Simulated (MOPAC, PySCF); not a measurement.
cyclo-B8N8, neutral singlet in the gas phase. The multiplicity was assumed; other spin states weren't computed. The geometry has D8h symmetry (within 0.05 Å) and had no frequency check at the DFT level, so a distortion to lower symmetry isn't ruled out.

Cartesian coordinates (Å):
```xyz
16

B      3.2059    -0.0053    -0.0020
N      3.1753     1.3086    -0.0038
B      2.2720     2.2633    -0.0049
N      1.3205     3.1699    -0.0056
B      0.0067     3.2056    -0.0050
N     -1.3072     3.1735    -0.0032
B     -2.2620     2.2703    -0.0017
N     -3.1690     1.3191    -0.0011
B     -3.2061     0.0053     0.0022
N     -3.1753    -1.3086     0.0038
B     -2.2719    -2.2631     0.0047
N     -1.3204    -3.1698     0.0061
B     -0.0066    -3.2058     0.0051
N      1.3073    -3.1738     0.0044
B      2.2619    -2.2704     0.0017
N      3.1687    -1.3190    -0.0006
```
Charge 0, multiplicity 1.

All levels are single points at this geometry (CAM-B3LYP-D3(BJ)/def2-SVP); Pople sets use spherical d functions. Orbital energies aren't observables, and empty levels follow the basis.

| level | HOMO (eV) | LUMO (eV) | gap (eV) | dipole (D) | vertical IE, Delta-SCF (eV) |
|---|---|---|---|---|---|
| CAM-B3LYP-D3(BJ)/def2-SVP in PySCF | -8.82 | -0.38 | 8.44 | 0.00 | 9.46 |
| PBE-D3(BJ)/def2-SVP in PySCF | -6.45 | -2.33 | 4.11 | 0.00 | 8.49 |
| PBE0-D3(BJ)/def2-SVP in PySCF | -7.67 | -1.48 | 6.18 | 0.00 | 9.09 |
| B3LYP/6-31G* in PySCF | -7.16 | -1.39 | 5.77 | 0.00 | 8.74 |
| PBE/6-31G* in PySCF | -6.26 | -2.13 | 4.13 | 0.00 | 8.32 |
| HF/6-31G* in PySCF | -10.36 | 2.55 | 12.91 | 0.00 | – |
| AM1 in MOPAC | -9.60 | -1.33 | 8.26 | 0.00 | – |
| PM6 in MOPAC | -8.93 | -0.61 | 8.32 | 0.00 | – |
| PM7 in MOPAC | -8.40 | -2.75 | 5.65 | 0.00 | – |
